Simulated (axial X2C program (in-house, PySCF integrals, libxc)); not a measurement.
# McC⁺: bond constants with and without spin–orbit coupling

Computed with an in-house all-electron X2C program for linear molecules (integrals from PySCF). Spin-free means the one-electron spin-free X2C Hamiltonian; two-component (2c) means X2C with spin–orbit coupling and atomic mean-field two-electron Coulomb and Gaunt terms, so the difference of the two also holds small scalar two-electron terms. Basis: Mc dyall-cv3z [14s16p11d8f1g], C dyall-v3z [7s6p2d1f] (cores contracted in-house); Gaussian nuclei, density fitting, unrestricted open shells. Masses: Mc 290 u (mass number), C 12.000 u.

Input file and command:
```json
{"zs": [115, 6], "q": 1, "bas": ["dyall-cv3z", "dyall-v3z"], "levels": ["PBE0", "HF", "B3LYP"], "cc": true, "r0": 2.29, "thr": -1.0, "nmax": 90, "npts": 10, "nst": 2, "ntry": 6}
```
```bash
python so2c_b.py task.json out
```

Keys: zs atomic numbers; q charge; bas basis sets; levels methods; cc coupled cluster on or off; r0 starting distance in Å; thr threshold in hartree for freezing inner shells (an s shell follows its p shell); nmax most natural virtual spinors; npts points on the curve; nst determinants followed; ntry starts of the search. HF also brings MP2.

State, spin-free: M_S = 2, Λ = 1 (beyond evenly filled blocks: σα, 2 × π+α, π-α); electrons by block: σα: 21, σβ: 20, π+α: 13, π+β: 11, π-α: 12, π-β: 11, δ+α: 6, δ+β: 6, δ-α: 6, δ-β: 6, φ+α: 2, φ+β: 2, φ-α: 2, φ-β: 2. Fragments: Mc+ + C.

State, 2c: Ω = 2 (⟨Sz⟩ = 0.97, ⟨Lz⟩ = 1.03 at HF); electrons by block: 1/2: 33, -1/2: 32, 3/2: 18, -3/2: 17, 5/2: 8, -5/2: 8, 7/2: 2, -7/2: 2. Fragments: Mc+ + C.

```
Hamiltonian  level  Re (Å)  ωe (cm⁻¹)  ωexe (cm⁻¹)  αe (cm⁻¹)  De (eV)  μ (D)
  spin-free   PBE0   2.359      470.1         3.38    0.00223     1.75  -0.54
  spin-free  B3LYP   2.401      435.8         3.27    0.00227     1.57  -0.48
         2c     HF   3.603       81.1         2.45     0.0034    0.026   0.14
         2c  B3LYP   3.207      117.8         2.19     0.0028    0.093   0.83
```

Dipoles are positive if C is the positive end and refer to the centre of mass.

The state is one determinant whose occupation by symmetry is held fixed; it was picked as the lowest of a PBE0 search that is not exhaustive. De is counted from the lowest determinant-based energies of the atoms at the same level, without counterpoise correction. Density functionals use the spin component along the axis (collinear). A 2c atom that is not at its ground J level misses part of its spin–orbit lowering, and De is too large by that part (0.04 eV or less for light atoms). This holds for B3LYP. PBE0 can misorder states that lie within some tenths of an eV, so this need not be the ground state of the molecule. The nearest other spin-free determinant of the search, M_S = 1, Λ = 2, lies 0.62 eV up at the distance of the search. Without a current term, density functionals place determinants with orbital angular momentum somewhat too high. With several unpaired electrons one determinant need not be a pure state. Open-shell Ω = 0 determinants with evenly filled partner blocks cannot be reached by this program, so the Ω shown need not be the lowest component.

The spin-free and the 2c determinant differ in configuration, so the two halves of the table describe two states.

No reliable constants came from CCSD (2c), CCSD (spin-free), CCSD(T) (2c), CCSD(T) (spin-free), HF (spin-free), MP2 (2c), MP2 (spin-free), PBE0 (2c): no minimum in range, unconverged points, a curve that is not smooth, a change of character along it, or the two Hamiltonians disagreeing along it.

Rough cost a point (2c) on 1 thread(s) of a shared host, integrals apart: HF 2.5 s, B3LYP 2 s.

The whole task took 7.9 min on 1 thread of Arm Neoverse N1, with other jobs on the host.
